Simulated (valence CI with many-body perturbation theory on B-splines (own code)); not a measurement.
**Level structure of Bk16+**

Computed by valence CI with perturbative core correlation (CI+MBPT): three valence electrons over a frozen Dirac-Fock core [Xe] 4f14 5d10, a basis of 7 s, 7 p, 7 d, 7 f, 4 g, 2 h functions for each j, with the one-electron correlation potential Σ1, the two-electron term Σ2, the three-electron term Σ3, Breit, model QED; selected CI, second order for the rest, scaled by the run's own slope (own B-spline code, finite nucleus).

No measured levels were compared; by estimate terms of the open shell hold to a few per cent of their energy, and close levels can change places; configurations with another count of f electrons can be misplaced by thousands of cm⁻¹. The lowest computed level is not the ground level that NIST lists (2F°5/2, for many ions itself from theory).

Levels 46 to 90 of 201, with energies above the lowest level, (6s^2 6p1/2) J=1/2. "Leading %" is the weight of the configuration and term that name the level; weights of strongly mixed levels are sums over their largest components and can fall short. In the jj column 3d3/2^4 stands for four electrons in 3d with j = 3/2. Lifetimes count E1, E2, E3, M1 and M2 decay at the calculated energies, and are blank where another channel may lead or the interval is too uncertain; long ones can be off by a factor of two.

```csv
No.,Configuration,Term,J,E (cm⁻¹),Leading %,g,Leading jj,Lifetime
46,5f 6s 6p,2F,7/2,435190,42,1.213,5f7/2 6s 6p3/2 (98 %),533 ps
47,5f 6s 6p,2F,5/2,437020,53,1.013,5f7/2 6s 6p3/2 (57 %),31.9 ps
48,6s 6p2,2D,3/2,438880,34,0.975,6s 6p1/2 6p3/2 (52 %),26.1 ps
49,5f 6s 6p,2G,9/2,440450,72,1.172,5f7/2 6s 6p3/2 (68 %),959 ps
50,6s 6p2,2P,1/2,450230,71,1.221,6s 6p1/2 6p3/2 (96 %),11.2 ps
51,5f 6s 6p,2F,5/2,452750,52,1.019,5f5/2 6s 6p3/2 (56 %),24.7 ps
52,5f 6s 6p,2G,7/2,452790,69,0.952,5f5/2 6s 6p3/2 (95 %),14.2 ps
53,5f2 6p,4I°,9/2,455700,55,0.811,5f5/2^2 6p1/2 (90 %),175 ps
54,5f 6s 6p,2D,3/2,458000,42,0.844,5f5/2 6s 6p3/2 (54 %),23.6 ps
55,5f2 6p,4G°,5/2,461930,27,0.790,5f5/2^2 6p1/2 (52 %),110 ps
56,5f 6s 6p,2D,3/2,463220,87,0.823,5f7/2 6s 6p3/2 (54 %),28.7 ps
57,5f 6s 6p,2F,7/2,466020,62,1.093,5f7/2 6s 6p3/2 (95 %),14.7 ps
58,5f3,4I°,9/2,467350,64,0.808,5f5/2^3 (80 %),1.24 ns
59,5f2 6p,2D°,3/2,467370,23,0.799,5f5/2^2 6p1/2 (62 %),239 ps
60,5f2 6p,2G°,7/2,469730,38,0.844,5f5/2^2 6p1/2 (95 %),138 ps
61,5f 6s 6p,2G,9/2,470590,84,1.128,5f7/2 6s 6p3/2 (97 %),14.4 ps
62,5f 6s 6p,2D,5/2,476120,78,1.188,5f7/2 6s 6p3/2 (94 %),15.6 ps
63,5f2 6p,4G°,5/2,476490,36,0.784,5f5/2 6p1/2^2 (38 %),101 ps
64,5f2 6p,4I°,11/2,477110,35,0.997,5f5/2 5f7/2 6p1/2 (65 %),236 ps
65,5f2 6p,2G°,9/2,480340,25,1.028,5f5/2 5f7/2 6p1/2 (92 %),161 ps
66,5f2 6p,4G°,7/2,480700,29,1.049,5f5/2 5f7/2 6p1/2 (85 %),156 ps
67,5f3,4I°,11/2,483190,64,0.979,5f5/2^2 5f7/2 (64 %),453 ps
68,5f2 6p,4F°,5/2,484060,25,1.118,5f5/2 5f7/2 6p1/2 (70 %),162 ps
69,5f3,4I°,9/2,484850,16,1.021,5f5/2 5f7/2 6p1/2 (54 %),257 ps
70,5f3,4S°,3/2,485690,26,1.372,5f5/2 5f7/2 6p1/2 (41 %),352 ps
71,5f2 6p,4G°,7/2,485890,18,1.061,5f5/2 5f7/2 6p1/2 (54 %),114 ps
72,5f3,4I°,13/2,490420,58,1.058,5f5/2^2 5f7/2 (50 %),787 ps
73,5f3,4F°,3/2,491820,65,0.634,5f5/2^2 5f7/2 (45 %),622 ps
74,5f2 6p,4G°,11/2,492780,36,1.149,5f5/2 5f7/2 6p1/2 (42 %),182 ps
75,5f3,4F°,5/2,496040,41,0.933,5f5/2^3 (44 %),412 ps
76,5f2 6p,2I°,13/2,496140,23,1.098,5f5/2 5f7/2 6p1/2 (47 %),191 ps
77,5f2 6p,4D°,1/2,496550,46,0.696,5f5/2^2 6p1/2 (77 %),163 ps
78,5f3,2G°,7/2,497710,27,1.091,5f5/2^2 5f7/2 (55 %),205 ps
79,5f3,2G°,9/2,497780,28,1.056,5f5/2^2 5f7/2 (43 %),297 ps
80,5f2 6p,2D°,5/2,499550,16,1.104,5f5/2 5f7/2 6p1/2 (60 %),213 ps
81,5f3,4G°,5/2,500210,51,0.782,5f5/2^2 5f7/2 (62 %),535 ps
82,5f3,4I°,15/2,500410,63,1.141,5f5/2^2 5f7/2 (46 %),230 ns
83,5f2 6p,4D°,3/2,500790,41,1.161,5f5/2 5f7/2 6p1/2 (77 %),183 ps
84,5f2 6p,4D°,7/2,501060,26,1.202,5f7/2^2 6p1/2 (27 %),168 ps
85,5f3,2K°,13/2,502950,36,1.023,5f5/2 5f7/2^2 (45 %),483 ps
86,5f2 6p,4P°,1/2,503040,40,1.553,5f5/2 5f7/2 6p1/2 (92 %),164 ps
87,5f3,2H°,9/2,504140,37,1.037,5f5/2 5f7/2^2 (48 %),328 ps
88,5f3,4G°,7/2,505850,63,1.036,5f5/2^2 5f7/2 (70 %),515 ps
89,5f2 6p,2H°,11/2,507180,21,1.053,5f7/2^2 6p1/2 (50 %),223 ps
90,5f3,4S°,3/2,507930,36,1.355,5f5/2 5f7/2^2 (54 %),385 ps
```

Where two levels of one J and parity lie close, their mixing, g and order are uncertain.

Run time: the calculation behind this needed 2.3 min on one thread of Intel Xeon at 2.3 GHz. The host was shared with other jobs.
